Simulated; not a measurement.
Reaction (ligand exchange at the Se–C bond): `[SeH]C1=NCO1` + H₂Se → `[SeH][SeH]` + `C1=NCO1`

Gas-phase electronic energies from the program, PBE0-D4/def2-TZVP geometries. CCSD(T)/CBS is the MP2 limit (def2-TZVPP, def2-QZVPP) plus CCSD(T) − MP2 in def2-TZVPP, frozen cores. DFT in def2-TZVPP. B3LYP here is the variant with VWN-RPA as its local correlation; programs differ in this. For Se outer-core shells are correlated without core-valence functions, which leaves a few kJ/mol of doubt a bond. Scalar relativity is left out up to krypton. One conformer a species, not always the lowest.

| species | B3LYP-D4 energy (Eh) |
| --- | --- |
| `[SeH]C1=NCO1` | -2609.61042 |
| H₂Se | -2402.79134 |
| `[SeH][SeH]` | -4804.39748 |
| `C1=NCO1` | -208.01774 |

(1) Work out ΔE.

Largest T1 diagnostic among the species: 0.015.

## Answers

(1) ΔE = (-4804.39748) + (-208.01774) − (-2609.61042) − (-2402.79134) = -0.01346 Eh = -35.3 kJ/mol. CCSD(T)/CBS gives -32.0 kJ/mol.

In def2-TZVPP, CCSD(T) changes the Hartree–Fock value by +17.5 kJ/mol (the triples alone add +2.7 kJ/mol) and MP2 changes it by +22.5 kJ/mol. The D4 term adds +3.1 kJ/mol with B3LYP and +1.9 kJ/mol with PBE0; it sums over pairs of atoms, weighted by their polarisabilities, and B3LYP, whose exchange is more repulsive, gets the larger term.

Wall-clock times of runs on species here (3 to 8 atoms): PBE0-D4/def2-TZVPP single point (4 runs), 0.56 to 2.7 s each; CCSD(T)/def2-TZVPP single point (4 runs), 1.4 s to 2.2 min each. They ran on 2 to 4 threads of various AMD EPYC and Arm Neoverse processors. The hosts were shared, and the program was a development build.
